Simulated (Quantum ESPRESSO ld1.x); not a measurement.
Species: the californium ion Cf32+. Configuration: [Kr] 4d10 4f14 5s2 5p4 (the NIST ground configuration). Calculated with ld1.x of Quantum ESPRESSO 7.5: scalar-relativistic Kohn-Sham, revPBE, spin-unpolarised, spherical densities, point nucleus.

Normalised radial functions P(r) = r R(r), r in bohr:

| r | 5s | 5p |
|---|---|---|
| 0.001887 | 0.2835 | 0.0222 |
| 0.002144 | 0.2992 | 0.0271 |
| 0.002437 | 0.3139 | 0.0330 |
| 0.002792 | 0.3280 | 0.0407 |
| 0.003173 | 0.3391 | 0.0494 |
| 0.003607 | 0.3473 | 0.0599 |
| 0.004099 | 0.3518 | 0.0725 |
| 0.004696 | 0.3512 | 0.0886 |
| 0.005338 | 0.3444 | 0.1065 |
| 0.006067 | 0.3302 | 0.1277 |
| 0.006895 | 0.3074 | 0.1523 |
| 0.007899 | 0.2723 | 0.1825 |
| 0.008978 | 0.2278 | 0.2151 |
| 0.0102 | 0.1713 | 0.2514 |
| 0.0116 | 0.1027 | 0.2912 |
| 0.01329 | 0.0171 | 0.3364 |
| 0.0151 | -0.0737 | 0.3800 |
| 0.01716 | -0.1711 | 0.4226 |
| 0.01966 | -0.2764 | 0.4630 |
| 0.02235 | -0.3699 | 0.4921 |
| 0.0254 | -0.4487 | 0.5073 |
| 0.02887 | -0.5025 | 0.5025 |
| 0.03308 | -0.5196 | 0.4683 |
| 0.03759 | -0.4868 | 0.4025 |
| 0.04273 | -0.3989 | 0.3000 |
| 0.04856 | -0.2540 | 0.1601 |
| 0.05563 | -0.0449 | -0.0240 |
| 0.06323 | 0.1849 | -0.2181 |
| 0.07186 | 0.4164 | -0.4115 |
| 0.08233 | 0.6195 | -0.5846 |
| 0.09358 | 0.7232 | -0.6822 |
| 0.1064 | 0.7018 | -0.6836 |
| 0.1209 | 0.5335 | -0.5664 |
| 0.1385 | 0.2036 | -0.3089 |
| 0.1574 | -0.1997 | 0.0321 |
| 0.1789 | -0.6080 | 0.4114 |
| 0.2033 | -0.9169 | 0.7482 |
| 0.2329 | -1.0264 | 0.9601 |
| 0.2647 | -0.8612 | 0.9460 |
| 0.3009 | -0.4421 | 0.6941 |
| 0.342 | 0.1522 | 0.2335 |
| 0.3918 | 0.8266 | -0.3859 |
| 0.4453 | 1.3459 | -0.9581 |
| 0.5061 | 1.6359 | -1.3888 |
| 0.5799 | 1.6450 | -1.5918 |
| 0.659 | 1.4132 | -1.5223 |
| 0.749 | 1.0508 | -1.2559 |
| 0.8513 | 0.6750 | -0.8972 |
| 0.9753 | 0.3564 | -0.5339 |
| 1.109 | 0.1644 | -0.2780 |
| 1.26 | 0.0629 | -0.1212 |
| 1.432 | 0.0195 | -0.0434 |
| 1.641 | 0.0043 | -0.0114 |
| 1.865 | 0.0008 | -0.0025 |

5s: eigenvalue -1251.5 eV, 4 radial nodes at r = 0.0136, 0.0571, 0.148, 0.332 bohr, <r> = 0.551 bohr, 90 % of the charge inside 0.768 bohr. 5p: eigenvalue -1089.2 eV, 3 radial nodes at r = 0.0547, 0.156, 0.361 bohr, <r> = 0.602 bohr, 90 % of the charge inside 0.841 bohr.

The run behind this took 0.72 s (wall time) on one thread of Intel Xeon at 2.6 GHz. The host was shared with other jobs.
